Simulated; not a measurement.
Consider the formal exchange of groups at the Al–O bond: `[CH3][Al]([CH3])[O]BCl` + `C#C` → `C#[C][Al]([CH3])[CH3]` + `OBCl`.

Calculated with an electronic-structure code (gas phase, PBE0-D4/def2-TZVP geometries, no zero-point term in ΔE). CCSD(T)/CBS is the MP2 limit (def2-TZVPP, def2-QZVPP) plus CCSD(T) − MP2 in def2-TZVPP, frozen cores. This one scheme is used for every species. DFT in def2-TZVPP. B3LYP here is the variant with VWN-RPA as its local correlation; programs differ in this. One conformer a species, not always the lowest. Close contacts that the SMILES don't draw, and that count in the energies: Cl···Al 2.55 Å in `[CH3][Al]([CH3])[O]BCl`.

| level | ΔE (kJ/mol) | difference from CCSD(T)/CBS |
| --- | --- | --- |
| ωB97X-V | 94.8 | -2.3 |
| ωB97M-V | 97.3 | 0.2 |
| B2PLYP | 90.0 | -7.1 |
| r2SCAN | 94.9 | -2.2 |
| B3LYP | 84.5 | -12.6 |
| CCSD/def2-TZVPP | 92.5 | -4.6 |
| CCSD(T)/def2-TZVPP | 94.6 | -2.5 |
| SCS-MP2/def2-QZVPP | 96.0 | -1.1 |
| HF/CBS(def2) | 82.2 | -14.9 |
| CCSD/CBS(def2) | 95.1 | -2.0 |
| CCSD(T)/CBS | 97.1 | 0 |

Largest T1 diagnostic among the species: 0.013.

The D4 term adds +8.7 kJ/mol with B3LYP and +4.9 kJ/mol with PBE0; it sums over pairs of atoms, weighted by their polarisabilities, and B3LYP, whose exchange is more repulsive, gets the larger term. In def2-TZVPP, CCSD(T) changes the Hartree–Fock value by +14.3 kJ/mol (the triples alone add +2.0 kJ/mol) and MP2 changes it by +16.1 kJ/mol.

CCSD(T)/CBS has its own doubt, a few kJ/mol and more with outer-core shells, so smaller differences from it don't rank the levels.

Wall times of runs on species here (4 to 13 atoms): PBE0-D4/def2-TZVPP single point (4 runs), 0.4 to 2.7 s each on 2 to 4 threads, plus one NVIDIA H100 GPU for one of the runs; CCSD(T)/def2-QZVPP single point (2 runs), 10 s to 4.8 min each on 2 threads. They ran on AMD EPYC 7R13 or Arm Neoverse V1 (where recorded). Some hosts and some GPUs were shared, and the program was a development build.
